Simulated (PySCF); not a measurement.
Excitations are Tamm–Dancoff values on a coarser integration grid. The basis has no diffuse functions, so Rydberg states are missing or too high.

Z-matrix (Å, degrees):
```
C
C 1 1.3662
H 2 1.0962 1 120.99
H 1 1.0972 2 114.92 3 172.75
C 2 1.4437 3 119.95 1 160.88
C 5 1.3694 2 124.59 3 -32.59
H 6 1.0965 5 119.51 2 20.05
H 5 1.0972 6 116.19 7 173.95
C 6 1.4409 7 118.08 5 154.06
C 9 1.3710 6 119.90 7 -28.42
H 9 1.0969 10 117.79 6 151.29
H 10 1.0969 9 117.80 11 174.64
C 10 1.4409 12 116.12 9 152.37
C 13 1.3694 10 117.30 12 -25.54
H 13 1.0965 14 119.51 10 154.26
H 14 1.0972 13 116.19 15 173.95
C 14 1.4437 16 114.39 13 156.57
C 17 1.3662 14 116.41 16 -25.17
H 17 1.0962 18 120.99 14 161.53
H 18 1.0972 17 114.92 19 172.75
C 1 1.4487 4 113.00 2 164.39
C 21 1.3636 1 116.45 4 -27.00
H 21 1.0959 22 121.87 1 170.51
H 22 1.0979 21 114.07 23 171.26
C 18 1.4487 20 113.00 17 164.39
C 25 1.3636 18 116.45 20 -27.00
H 25 1.0959 26 121.87 18 170.51
H 26 1.0979 25 114.07 27 171.26
C 22 1.4638 24 111.81 21 175.23
C 29 1.3602 22 117.90 24 -43.65
H 30 1.0961 29 121.22 22 165.29
H 29 1.0961 30 121.22 31 -8.89
```
Charge 0, multiplicity 1.

Problem. Predict the S1 excitation (TDA), total energy, brightest of the four lowest singlets (TDA), HOMO and T1 excitation (TDA) from PBE-D3(BJ)/def2-SVP // B3LYP-D3(BJ)/def2-SVP (PySCF).

Solution. 
```json
{
 "S1 excitation (TDA)": "2.43 eV",
 "total_energy": "-617.9175 Ha",
 "brightest of the four lowest singlets (TDA)": "3.74 eV",
 "HOMO": "-4.54 eV",
 "T1 excitation (TDA)": "1.82 eV"
}
```
